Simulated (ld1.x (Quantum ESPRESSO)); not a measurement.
# Pseudopotential generation for einsteinium: PAW, PBE, scalar-relativistic.

- Element: Es
- Generator: ld1.x (Quantum ESPRESSO) 7.5
- Type: PAW
- Functional: PBE
- Relativity: scalar-relativistic
- Frozen core: [Xe] 4f14 5d10
- Valence charge: 21
- Reference configuration: 5f11 6s2 6p6 6d0 7s1.75 7p0.25
- Partial waves: 6s (bound): rcut 1.95, rcutus 2.25 bohr; 7s (bound): rcut 1.95, rcutus 2.25 bohr; 6p (bound): rcut 2.25, rcutus 2.40 bohr; 7p (bound): rcut 2.25, rcutus 2.40 bohr; 6d (bound, empty): rcut 2.15, rcutus 2.75 bohr; 6d channel at 0.85 Ry: rcut 2.15, rcutus 2.75 bohr; 5f (bound): rcut 0.95, rcutus 1.25 bohr; 5f channel at 1.1 Ry: rcut 0.95, rcutus 1.25 bohr
- Local potential: all-electron potential smoothed inside 1.30 bohr (lloc = -1)
- Core correction: Bessel-smoothed model core inside 0.75 bohr
- Augmentation charge: BG, radius 1.00 bohr

Poles of the logarithmic derivatives, all-electron (AE) and pseudo (PS). s: poles at -4.3, 2.0 (AE) and -4.3, 2.1 (PS) Ry. p: poles at -1.7, 3.9 (AE) and -1.7 (PS) Ry. d: poles at 0.9 (AE) and 0.9 (PS) Ry. f: poles at -0.3, 3.9 (AE) and -0.3, 3.9 (PS) Ry. Test radius 3.00 bohr.

- Ghost test: ghost state, extra bound levels that the all-electron valence spectrum of the same l lacks: s at -134.2 eV (p not tested); a true bound ghost makes a file unfit for plane-wave use (spherical-Bessel basis up to 400 Ry, 20 bohr box)
- Configuration tests: test run stopped at test 2 of 7 (negative rho)
- Lowest eigenvalue of the overlap operator: -0.15 (p channel); it is negative, so in a basis up to 400 Ry S is not positive definite and the file is unfit for use

Note: ghost state, extra bound levels that the all-electron valence spectrum of the same l lacks: s at -134.2 eV (p not tested). A true bound ghost makes a file unfit for plane-wave use. Its overlap operator is not positive definite in a basis up to 400 Ry (lowest eigenvalue p -0.15), so the file is unfit for use: the generalised eigenproblem breaks down once the basis is large enough, and its test numbers describe a broken file.

Cost: the calculation behind this took 1.8 s of wall time on one thread (processor not recorded).
